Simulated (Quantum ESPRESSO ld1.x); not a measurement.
The numbers below are computed, except where a source is named.
Task: The aim is the protactinium ion Pa2+ in [Rn] 5f2 6d1. This ld1.x (Quantum ESPRESSO 7.5) run was made with `OMP_NUM_THREADS=1 ld1.x < ld1.in > ld1.out`. Can the result be used? Name any fault.

```
 &input
    zed=91.0,
    iswitch=1,
    rel=2,
    dft='BLYP',
    config='[Pd] 5f2 6d1',
    lsmall=.true.,
    prefix='ld1',
    max_out_wfc=37,
    file_charge='ld1.rho',
 /
```

Output (excerpt):

```
     Program LD1 v.7.5 starts

 %%%%%%%%%%%%%%%%%%%%%%%%%%%%%%%%%%%%%%%%%%%%%%%%%%%%%%%%%%%%%%%%%%%%%%%%%%%%%%
     Error in routine el_config (1):
     wrong core: Pd
 %%%%%%%%%%%%%%%%%%%%%%%%%%%%%%%%%%%%%%%%%%%%%%%%%%%%%%%%%%%%%%%%%%%%%%%%%%%%%%

     stopping ...
```

Result: No (refused). The line at issue: config='[Pd] 5f2 6d1'. The program stops in el_config with "wrong core: Pd": the cores known are He, Ne, Ar, Kr, Xe, Hg and Rn. The sound input gives -27302.66 hartree.
